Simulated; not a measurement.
Results of a calculation; reference values are marked as such.
The bismuth ion Bi4+, 79 electrons, occupied as [Xe] 4f14 5d10 5f1 (not the ground configuration). Code: a radial shooting solver on a logarithmic mesh with Libxc functionals. Model: Dirac Kohn-Sham, PBE, spin-unpolarised, spherical densities, finite nucleus; open shells are shared between the two j in proportion to 2j + 1; Fermi nuclear charge, rms radius 5.5211 fm.

Radial electron density D(r) = 4 pi r^2 rho(r):

r (bohr)  D(r) (e/bohr)
0.001118          15.81
0.001301          19.55
0.001515          24.05
0.001763          29.41
0.002053          35.71
0.00239           43.01
0.002782          51.33
0.003239          60.60
0.0038            71.22
0.004424          81.82
0.005151          92.44
0.005996          102.5
0.006981          111.2
0.008126          117.9
0.009461          121.8
0.01101           122.5
0.01292           120.0
0.01505           115.6
0.01752           110.9
0.02039           108.3
0.02374           110.0
0.02764           117.4
0.03217           129.7
0.03745           143.5
0.04395           154.2
0.05117           155.9
0.05957           148.0
0.06935           135.0
0.08073           125.2
0.09398           125.8
0.1094            136.2
0.1274            146.7
0.1495            143.9
0.174             124.2
0.2026            99.08
0.2358            85.06
0.2745            88.30
0.3196            98.12
0.3721            98.13
0.4332            82.43
0.5083            58.02
0.5918            39.62
0.6889            30.51
0.802             27.17
0.9337            24.29
1.087             19.53
1.265             13.65
1.473             8.298
1.729             4.285
2.012             2.071
2.343            0.9822
2.727            0.5169
3.175            0.3145
3.696            0.1956
4.303            0.1076
5.01            0.04781
5.879           0.01502
6.844          0.003514
7.968         0.0005504

D(r) has 4 maxima, at r = 0.0106, 0.0488, 0.135, 0.346 bohr, and minima at 0.0209, 0.0868, 0.245 bohr, inside which lie 2.04, 11.05, 30.07 electrons.

The run behind this needed 0.15 s (wall time) on one thread (processor not recorded).
